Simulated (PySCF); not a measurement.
Tc, sextet (core potentials on Tc).

Input for PySCF:
```python
from pyscf import gto, scf, dft

mol = gto.M(
    atom='''
Tc    0.00000000    0.00000000    0.00000000
''',
    basis='def2-sv(p)',
    ecp={'Tc': 'def2-sv(p)'},
    spin=5,
    verbose=3,
)

mf = dft.UKS(mol)
mf.xc = 'pbe'
mf.kernel()
```

Task: What does this run give for the total energy, HOMO energy?

Result: 
| Quantity | Result |
|---|---|
| total energy | -80.6951 Eh |
| HOMO energy | -3.73 eV |

These values belong to the state on which the SCF converged, a 4d6 5s1 sextet whose HOMO is the minority-spin 4d level. The real atom's ground state is the 4d5 5s2 sextet, and this run doesn't show which of the two is lower in PBE.
